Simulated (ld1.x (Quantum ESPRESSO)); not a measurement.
**Fe PAW: all-electron and pseudo phase curves**

iron, PAW, made with ld1.x (Quantum ESPRESSO) 7.5 (PBE, scalar-relativistic). Core [Ar], reference 3d6 4s1.75 4p0.25. Waves: 4s (bound): rcut 2.15, rcutus 2.35 bohr; 4s channel at 1.6 Ry: rcut 2.15, rcutus 2.35 bohr; 4p (bound): rcut 2.20, rcutus 2.50 bohr; 4p channel at 0.55 Ry: rcut 2.20, rcutus 2.50 bohr; 3d (bound): rcut 1.05, rcutus 1.30 bohr; 3d channel at 0.35 Ry: rcut 1.05, rcutus 1.30 bohr. Local part: all-electron potential smoothed inside 1.65 bohr (lloc = -1). Core correction: Bessel-smoothed model core, default radius (core density twice the valence density). Augmentation charge: BG, radius 1.15 bohr.

The phase is arctan(r·u′/u) with u = r·R(r), unwrapped; energies in Ry, scanned from -3 to 5 Ry. A pole is an energy at which the radial function vanishes at the test radius. The pseudo phase is shifted by a multiple of π to meet the all-electron one at the reference energy, and phase errors are pseudo minus all-electron; the curves can meet again beyond the range given. Levels narrower than the energy grid can be missing from the lists of poles.

| channel | radius (bohr) | reference energy (Ry) | poles, all-electron | poles, pseudo | unbroken range about the reference energy with phases within 0.05 rad | phase error 1 Ry above the reference energy (rad) |
| --- | --- | --- | --- | --- | --- | --- |
| s | 2.71 | -0.41 | 1.18 | 1.18, 2.25 | below 2.2 | -0.000 |
| p | 2.71 | -0.11 | 2.12 | 2.10, 5.00 | below 3.4 | -0.000 |
| d | 2.71 | -0.58 | -0.48, 3.78 | -0.48, 3.78 | the whole range | +0.000 |

Phases in the s channel:

```json
{"E (Ry)": "-3.00", "all-electron": "1.318", "pseudo": "1.317"}
{"E (Ry)": "-2.52", "all-electron": "1.283", "pseudo": "1.282"}
{"E (Ry)": "-2.04", "all-electron": "1.229", "pseudo": "1.229"}
{"E (Ry)": "-1.56", "all-electron": "1.134", "pseudo": "1.134"}
{"E (Ry)": "-1.08", "all-electron": "0.918", "pseudo": "0.918"}
{"E (Ry)": "-0.60", "all-electron": "0.185", "pseudo": "0.185"}
{"E (Ry)": "-0.12", "all-electron": "-0.990", "pseudo": "-0.990"}
{"E (Ry)": "0.36", "all-electron": "-1.367", "pseudo": "-1.367"}
{"E (Ry)": "0.84", "all-electron": "-1.510", "pseudo": "-1.510"}
{"E (Ry)": "1.32", "all-electron": "-1.591", "pseudo": "-1.591"}
{"E (Ry)": "1.80", "all-electron": "-1.652", "pseudo": "-1.652"}
{"E (Ry)": "2.28", "all-electron": "-1.710", "pseudo": "-4.837"}
{"E (Ry)": "2.76", "all-electron": "-1.777", "pseudo": "-4.915"}
{"E (Ry)": "3.24", "all-electron": "-1.875", "pseudo": "-5.009"}
{"E (Ry)": "3.72", "all-electron": "-2.059", "pseudo": "-5.183"}
{"E (Ry)": "4.20", "all-electron": "-2.559", "pseudo": "-5.638"}
{"E (Ry)": "4.68", "all-electron": "-3.675", "pseudo": "-6.731"}
```

The run behind this took 5.5 s of wall time on one thread (processor not recorded).
